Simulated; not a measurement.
Species: Ti. Configuration: [Ar] 3d2 4s2. Calculated with a radial shooting solver on a logarithmic mesh with Libxc functionals: scalar-relativistic Kohn-Sham, PBE, spin-polarised, spherical densities, point nucleus; open shells are filled with parallel spins first.

Normalised radial functions P(r) = r R(r), r in bohr:

r	3s up
0.006094	0.1207
0.007038	0.1362
0.008128	0.1531
0.009313	0.1703
0.01076	0.1898
0.01232	0.2091
0.01423	0.2303
0.01643	0.2516
0.01883	0.2712
0.02174	0.2905
0.02511	0.3069
0.02877	0.3185
0.03323	0.3246
0.03807	0.3226
0.04396	0.3100
0.05077	0.2840
0.05817	0.2449
0.06718	0.1863
0.07697	0.1139
0.08889	0.0195
0.1027	-0.0906
0.1176	-0.2042
0.1358	-0.3266
0.1569	-0.4395
0.1797	-0.5245
0.2075	-0.5758
0.2378	-0.5739
0.2746	-0.5067
0.3171	-0.3667
0.3634	-0.1710
0.4196	0.0889
0.4846	0.3768
0.5552	0.6431
0.6412	0.8834
0.7346	1.0403
0.8484	1.1105
0.9798	1.0780
1.123	0.9666
1.296	0.7920
1.485	0.6056
1.715	0.4173
1.981	0.2611
2.27	0.1525
2.621	0.0773
3.027	0.0345
3.468	0.0141
4.005	0.0047
4.589	0.0014
5.3	0.0003
6.12	0.0001
7.012	0.0000
8.098	0.0000
9.352	0.0000
10.71	0.0000
12.37	0.0000
14.18	0.0000
16.37	0.0000

3s up: eigenvalue -63.249 eV, 2 radial nodes at r = 0.0913, 0.400 bohr, <r> = 1.01 bohr, 90 % of the charge inside 1.51 bohr.

Time and hardware: the run behind this took 0.21 s (wall time) on one thread (processor not recorded).
